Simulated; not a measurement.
Reactions of H₉NOSi₃ (`N[SiH2]O[SiH2][SiH3]`).

Isolated molecules relaxed with PBE0-D4/def2-TZVP; ΔE leaves out vibrations. CBS: MP2 limit from def2 TZ/QZ plus the TZ coupled-cluster correction, frozen cores. This one scheme is used for every species, atoms too. DFT in def2-TZVPP. No spin–orbit coupling; open shells (•) take unrestricted orbitals. Spin–orbit coupling would lower the free atoms: a little for O, Si. def2 core potentials past Kr. Bonds to Te are less sure, by a few kJ/mol each and by 10 to 20 or more in all where they break to atoms, as the def2 sets lack core-valence functions. Each species was taken in one conformer, which may not be the lowest. Close contacts that the SMILES don't draw, and that count in the energies: H···Al 2.00 Å in `C[SiH]([AlH2])N[SiH3]`.

```
                                                                               reaction  PBE-D4 (kJ/mol)  CCSD(T)/CBS(def2) (kJ/mol)
                  `N[SiH2]O[SiH2][SiH3]` + `C=CNC` → `C=CN(C)[SiH3]` + `N[SiH2]O[SiH3]`              -31                         -58
                       `N[SiH2]O[SiH2][SiH3]` + H₂Te → `N[SiH2][TeH]` + `O[SiH2][SiH3]`               50                          64
                               `N[SiH2]O[SiH2][SiH3]` → `N[SiH2][O]`• + `[SiH2][SiH3]`•              500                         544
                         `N[SiH2]O[SiH2][SiH3]` + CH₃OH → `CO[SiH2]N` + `O[SiH2][SiH3]`               20                          22
          `N[SiH2]O[SiH2][SiH3]` + `N[SiH](N)O` → `N[SiH2]N[SiH](N)O` + `O[SiH2][SiH3]`               41                          51
                            `N[SiH2]O[SiH2][SiH3]` + NH₃ → `N[SiH2]N` + `O[SiH2][SiH3]`               66                          71
                                `N[SiH2]O[SiH2][SiH3]` + NH₃ → `N[SiH2]O[SiH2]N` + SiH₄              -47                         -68
                                        `N[SiH2]O[SiH2][SiH3]` → 9 H• + N• + O• + 3 Si•             4604                        4647
                                  `N[SiH2]O[SiH2][SiH3]` + H₂ → `N[SiH2]O[SiH3]` + SiH₄               -4                         -22
`N[SiH2]O[SiH2][SiH3]` + `C[SiH](N)[AlH2]` → `C[SiH]([AlH2])N[SiH3]` + `N[SiH2]O[SiH3]`              -59                         -76
```

Largest T1 diagnostic: 0.018, for `N[SiH2][O]`•.

Wall-clock times of runs on species here (2 to 15 atoms): PBE-D4/def2-TZVPP single point (20 runs), 0.1 to 9.5 s each on 2 to 4 threads, plus one NVIDIA H100 GPU for 3 of the runs; PBE0-D4/def2-TZVPP single point (20 runs), 0.05 to 9.5 s each on 2 to 4 threads, plus one NVIDIA H100 GPU for 3 of the runs; PBE0-D4/def2-TZVP relaxation (20 runs), 0.15 to 94 s each on 2 to 4 threads, plus one NVIDIA H100 GPU for 5 of the runs; PBE0-D4/def2-TZVP vibrational analysis (14 runs), 0.15 s to 3.8 min each on 2 to 4 threads. They ran on various AMD EPYC, Arm Neoverse and Intel Xeon processors (where recorded). Some hosts and some GPUs were shared, so the times are rough. The program was a development build.
